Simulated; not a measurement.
C3H7NSi can be A, `CC[SiH2]C#N`, or B, `NC#CC[SiH3]`.

Program: an electronic-structure code. Geometries: PBE0-D4/def2-TZVP. ΔE: electronic, gas phase. CCSD(T)/CBS adds triple-zeta CCSD(T) − MP2 to the extrapolated MP2 energy (def2 sets, frozen cores). Functionals use def2-TZVPP. B3LYP here is the variant with VWN-RPA as its local correlation; programs differ in this. One conformer a species, not always the lowest.

A:

```xyz
12

C     0.336    0.015   -1.509
C    -0.278   -0.828   -0.394
Si    0.120   -0.204    1.318
C    -0.501    1.540    1.458
N    -0.896    2.621    1.506
H     0.084   -0.389   -2.491
H     1.426    0.045   -1.435
H    -0.024    1.046   -1.472
H     0.072   -1.865   -0.452
H    -1.367   -0.868   -0.493
H     1.579   -0.137    1.573
H    -0.552   -0.976    2.391
```

B:

```xyz
12

N     0.674   -1.639    2.369
C     0.441   -0.662    1.471
C     0.178    0.223    0.697
C    -0.156    1.234   -0.282
Si   -0.660    0.410   -1.905
H     0.927   -2.532    1.974
H     1.279   -1.380    3.134
H     0.690    1.899   -0.486
H    -0.989    1.863    0.053
H    -1.847   -0.456   -1.689
H    -0.998    1.453   -2.912
H     0.462   -0.414   -2.423
```

(1) Which is lower in electronic energy at CCSD(T)/CBS, and by how much? (An estimate is asked.)

(2) Give E(B) − E(A) in kcal/mol with B3LYP, CCSD/def2-TZVPP, HF/def2-TZVPP, BLYP-D4, LDA (SPW92), B3LYP-D4, ωB97M-V. (Estimate.)

(3) Does the order hold for the free energy at 298.15 K (harmonic terms from PBE0-D4)? (Best estimate.)

Largest T1 diagnostic: 0.012.

Answers

(1) The program gave: A, by 49.2 kcal/mol.

(2) The program gave: B3LYP 45.0, CCSD/def2-TZVPP 50.8, HF/def2-TZVPP 50.3, BLYP-D4 45.8, LDA (SPW92) 35.4, B3LYP-D4 45.6, ωB97M-V 47.7. None reverses the order clearly.

(3) The calculation gave: Yes: G(B) − G(A) = +47.4 kcal/mol, for one conformer each.

At CCSD(T), def2-SVP lies +2.1 kcal/mol from the extrapolated value and def2-TZVPP +1.7 kcal/mol. From BLYP to BHLYP (50 % exact exchange), in def2-TZVPP and without D4, E(B) − E(A) moves by +1.1 kcal/mol.

Wall-clock times of runs on species here (12 atoms): BLYP-D4/def2-TZVPP single point (2 runs), 1.8 to 2 s each; B3LYP-D4/def2-TZVPP single point (2 runs), 3.6 to 3.8 s each; CCSD(T)/def2-SVP single point (2 runs), 3.9 to 5.5 s each; wB97M-V/def2-TZVPP single point (2 runs), 8 to 9 s each; PBE0-D4/def2-TZVP relaxation (2 runs), 17 to 25 s each; PBE0-D4/def2-TZVP vibrational analysis (2 runs), 2.2 to 2.6 min each. They ran on 4 threads of AMD EPYC 7B13 or Arm Neoverse V2 (where recorded). Some hosts were shared, and the program was a development build.
